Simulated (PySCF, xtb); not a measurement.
Al(H)(NCO)(OMe) (C2H4AlNO2), SMILES C[O][AlH][N]=C=O.

GFN2-xTB (xtb 6.7.1) at its own geometry gives an orbital gap of 5.28 eV and a dipole moment of 3.11 D.

Coordinates come from a PBE-D3(BJ)/def2-SVP optimisation. The structure was generated by enumeration; whether it is a known compound was not checked. One conformer was computed; it need not be the lowest.

Q: What does PBE/def2-TZVP run with PySCF give? (An estimate is asked for; the answer gives what the named calculation found.)

A: gap 5.08 eV (levels -6.88 and -1.80 eV), dipole 1.67 D.
